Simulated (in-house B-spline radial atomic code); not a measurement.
Whole-atom quantities along the 79-electron series, configuration [Xe] 4f14 5d10 6s1. Computed with an all-electron radial atomic-structure program (B-spline basis): non-relativistic Hartree-Fock, average of the configuration, point nuclei.

This level leaves out relativity, spin-orbit splitting included, which matters for heavy ions.

```csv
ion,Z,E/Z² (Eh),Σ<r²> (bohr²),n(0)/Z³ (bohr⁻³),Lamb diamagnetic shielding (ppm),repulsion over attraction
Fr8+,87,-2.9676,27.664,0.72017,10829.7,0.15364
Ra9+,88,-2.9799,25.968,0.72048,10986.7,0.15265
Ac10+,89,?,?,?,?,?
Th11+,90,-3.004,23.101,0.72109,11300.3,0.15065
Pa12+,91,?,?,?,?,?
U13+,92,-3.0273,20.76,0.72169,11613.4,0.14862
```

(1) Fill in the row of Ac10+.

(2) Fill in the row of Pa12+.

(3) With what power of Z does the column «Σ<r²> (bohr²)» change over this range?

Results:

(1) E/Z² (Eh): -2.992; Σ<r²> (bohr²): 24.458; n(0)/Z³ (bohr⁻³): 0.72079; Lamb diamagnetic shielding (ppm): 11143.5; repulsion over attraction: 0.15165.

(2) E/Z² (Eh): -3.0157; Σ<r²> (bohr²): 21.875; n(0)/Z³ (bohr⁻³): 0.72139; Lamb diamagnetic shielding (ppm): 11456.9; repulsion over attraction: 0.14964.

(3) A fit of the logarithm of its size against log Z from Z = 87 to 92 has slope -5.13. Unscreened non-relativistic hydrogenic orbitals would give -2.

Cost: 6 timed runs behind this took 0.08 to 0.14 s of wall time each (median 0.14 s), on one thread (processor not recorded).
